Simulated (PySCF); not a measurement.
Someone meant to run DF-MN15/def2-SVP run with PySCF on C2ClO2Pt (SMILES [O+]#[C-]->[Pt]([Cl])<-[C-]#[O+]), doublet, geometry from GFN2-xTB (such geometries of metal compounds can be far from the true shape) (the multiplicity is a formal guess) (core potentials on Pt).

Input for PySCF:
```python
from pyscf import gto, scf, dft

mol = gto.Mole()
mol.atom = '''
    Pt    0.003718   -0.115689    0.147536
    Cl   -1.931096   -0.881505   -0.352516
    O    -0.038803    1.923354   -1.903949
    C    -0.077151    1.695167   -0.783257
    O     2.833525   -0.133921    1.206670
    C     1.773961   -0.079523    0.793784
'''
mol.basis = '6-311g**'
mol.charge = 0
mol.spin = 1
mol.verbose = 4
mol.build()

mf = dft.UKS(mol)
mf.xc = 'mn15'
mf = mf.density_fit(auxbasis='def2-universal-jkfit')
mf.kernel()
```

It wrote (shortened):

```
Traceback (most recent call last):
  File "site-packages/pyscf/gto/basis/__init__.py", line 718, in load
  File "site-packages/pyscf/gto/basis/parse_nwchem.py", line 102, in load
pyscf.lib.exceptions.BasisNotFoundError: Basis set not found for Pt

During handling of the above exception, another exception occurred:

Traceback (most recent call last):
  File "site-packages/pyscf/gto/basis/__init__.py", line 737, in load
  File "site-packages/basis_set_exchange/api.py", line 246, in get_basis
KeyError: 'Element pt (Z=78) not found in basis 6-311g** version 0'

During handling of the above exception, another exception occurred:

Traceback (most recent call last):
  File "input.py", line 16, in <module>
  File "site-packages/pyscf/gto/mole.py", line 2563, in build
  File "site-packages/pyscf/gto/mole.py", line 458, in format_basis
  File "site-packages/pyscf/gto/mole.py", line 493, in converter
  File "site-packages/pyscf/gto/mole.py", line 486, in load
  File "site-packages/pyscf/gto/basis/__init__.py", line 740, in load
pyscf.lib.exceptions.BasisNotFoundError: Basis set not found for Pt in 6-311g**
```

Q: Why isn't this the intended calculation, and what should change?

A: 6-311G** has no functions for one of the elements. The program stops before any SCF cycle: `pyscf.lib.exceptions.BasisNotFoundError: Basis set not found for Pt in 6-311g**`. Mend: use a set that covers all elements, such as def2-SVP.
```diff
 '''
-mol.basis = '6-311g**'
+mol.basis = 'def2-svp'
+mol.ecp = {'Pt': 'def2-svp'}
 mol.charge = 0
```
The mended run converges to -805.36763 Eh.
